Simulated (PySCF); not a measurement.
## [Cu(NCH)2]2+: bond angle scan

[Cu(NCH)2]2+ holds Cu(II), d9, at total charge +2. The structure is a model geometry with rigid ligands and bond lengths from ionic radii, not a minimum; coordination linear, point group D∞h, metal–donor distances 1.91 Å.

```
7

Cu    0.000    0.000    0.000
N     0.000    0.000    1.910
C     0.000    0.000    3.060
H     0.000    0.000    4.140
N     0.000    0.000   -1.910
C     0.000    0.000   -3.060
H     0.000    0.000   -4.140
```

Method (PySCF 2.14, density fitting): CASSCF(9,5) with orbitals averaged over all microstates of the shell, strongly contracted NEVPT2 on the averaged canonical orbitals; basis x2c-TZVPall on the metal, x2c-SVPall elsewhere; spin-free X2C; gas phase; spin-orbit coupling by state interaction with the mean-field operator over all roots.

The ligand–metal–ligand angle is closed from 180°.

```
bond angle  group  ground  next state (NEVPT2) / cm⁻¹  orbital energies above the lowest (NEVPT2 fit) / cm⁻¹  μeff(300 K) / μB
    120.0°    C2v     2B1                    2A1 2340                                   0 187 1406 4421 6761              2.43
    135.0°    C2v       ?                           ?                                                      ?                 ?
    150.0°    C2v     2A1                    2B1 3342                                    0 12 2123 3787 7129              2.35
    160.0°    C2v     2A1                    2B1 4707                                     0 2 2273 3042 7749              2.25
    170.0°    C2v     2A1                    2B1 5579                                     0 0 2366 2562 8141              2.21
    180.0°    D∞h    2Σg+                    2Πg 5879                                     0 0 2396 2396 8275              2.19
```

Fill in the row at 135.0°.

ground: 2A1; next state (NEVPT2) / cm⁻¹: 2B1 651; orbital energies above the lowest (NEVPT2 fit) / cm⁻¹: 0 61 1806 5223 5875; μeff(300 K) / μB: 2.77.

The geometry is a model, and the complex may not exist in this form. NEVPT2 lifts 2Πg from 4574 to 5879 cm⁻¹; on the d shell alone such lifts tend to overshoot.

Run times: 6 timed runs behind this (inputs of 7 atoms) took 3.3 to 4.4 s of wall time each (median 3.4 s), on one thread of Arm Neoverse V1. The hosts were shared with other jobs, which can slow a run.
